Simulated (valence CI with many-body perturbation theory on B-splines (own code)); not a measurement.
## Mt77+: E2, M1 decay

Computed by valence CI with perturbative core correlation (CI+MBPT): four valence electrons over a frozen Dirac-Fock core [Ar] 3d10, a basis of 11 s, 11 p, 9 d, 7 f, 5 g, 2 h, 1 i functions for each j, with the one-electron correlation potential Σ1 (screened to all orders), the two-electron term Σ2, the three-electron term Σ3, Breit, model QED; selected single and double excitations, second order for the rest (own B-spline code, finite nucleus).

No measured spectrum was set against this ion. As an estimate, large intervals hold to a few tenths of a per cent, small ones and those within an open d or f shell to about a per cent.

Lines 1 to 17 of 17 in falling wavelength, among levels below 2354.7 eV, chosen from the decays that carry over 1 % of a level's rate. Wavelengths and rates use the calculated energies. Electric multipoles are in the length gauge, E1 and E2 with the static RPA response of the core. S is in atomic units (e²a₀⁴ for E2 and M2, e²a₀⁶ for E3), for M1 in squared Bohr magnetons. Weak lines are less certain than strong ones. Lines between different terms over intervals too small for the method are left out, as are lines whose strength nearly cancels.

Levels are named by their leading jj configuration (3d3/2^4 stands for four electrons in 3d with j = 3/2), which in mixed levels can hold well under half, so a name can repeat and another be missing. Letters in brackets count levels of one name in rising energy.

| λ vac (nm) | Upper | Lower | Type | A (s⁻¹) | S (a.u.) |
| --- | --- | --- | --- | --- | --- |
| 1.605 | (4s 4p1/2 4p3/2 4d5/2) J=4 [a] | (4s 4p1/2^2 4d5/2) J=3 | M1 | 2.24e+09 | 3.09e+00 |
| 1.568 | (4s 4p1/2 4p3/2 4d5/2) J=5 | (4s 4p1/2^2 4d5/2) J=3 | E2 | 6.10e+08 | 5.68e-03 |
| 1.558 | (4s^2 4p3/2 4d5/2) J=4 | (4s^2 4p1/2 4d5/2) J=3 | M1 | 2.16e+09 | 2.73e+00 |
| 1.558 | (4s^2 4p3/2 4d5/2) J=4 | (4s^2 4p1/2 4d5/2) J=3 | E2 | 2.72e+08 | 2.00e-03 |
| 1.554 | (4s^2 4p3/2 4d5/2) J=4 | (4s^2 4p1/2 4d5/2) J=2 | E2 | 4.98e+08 | 3.62e-03 |
| 1.540 | (4s^2 4p1/2 4p3/2) J=1 | (4s^2 4p1/2^2) J=0 | M1 | 2.84e+09 | 1.15e+00 |
| 1.528 | (4s^2 4p3/2^2) J=2 | (4s^2 4p1/2 4p3/2) J=2 | M1 | 2.15e+09 | 1.42e+00 |
| 1.528 | (4s^2 4p3/2^2) J=2 | (4s^2 4p1/2 4p3/2) J=2 | E2 | 1.25e+09 | 4.65e-03 |
| 1.528 | (4s^2 4p1/2 4p3/2) J=2 | (4s^2 4p1/2^2) J=0 | E2 | 6.74e+08 | 2.50e-03 |
| 1.515 | (4s^2 4p3/2^2) J=2 | (4s^2 4p1/2 4p3/2) J=1 | M1 | 2.16e+09 | 1.39e+00 |
| 1.515 | (4s^2 4p3/2^2) J=2 | (4s^2 4p1/2 4p3/2) J=1 | E2 | 5.86e+08 | 2.09e-03 |
| 1.500 | (4s^2 4p3/2^2) J=0 | (4s^2 4p1/2 4p3/2) J=2 | E2 | 1.84e+09 | 1.24e-03 |
| 1.488 | (4s^2 4p3/2^2) J=0 | (4s^2 4p1/2 4p3/2) J=1 | M1 | 4.56e+09 | 5.56e-01 |
| 0.9614 | (4s 4p1/2 4p3/2 4d3/2) J=4 | (4s^2 4p1/2 4p3/2) J=2 | E2 | 6.07e+09 | 4.01e-03 |
| 0.9544 | (4s 4p1/2^2 4d3/2) J=2 | (4s^2 4p1/2^2) J=0 | E2 | 7.10e+09 | 2.51e-03 |
| 0.8447 | (4s 4p1/2^2 4d5/2) J=2 | (4s^2 4p1/2^2) J=0 | E2 | 2.01e+10 | 3.86e-03 |
| 0.7931 | (4s^2 4p1/2 4f5/2) J=2 | (4s^2 4p1/2^2) J=0 | E2 | 2.24e+10 | 3.14e-03 |

The run behind this needed 3.5 min (wall time) on one thread of Arm Neoverse V1. The host was shared with other jobs, which can slow a run.
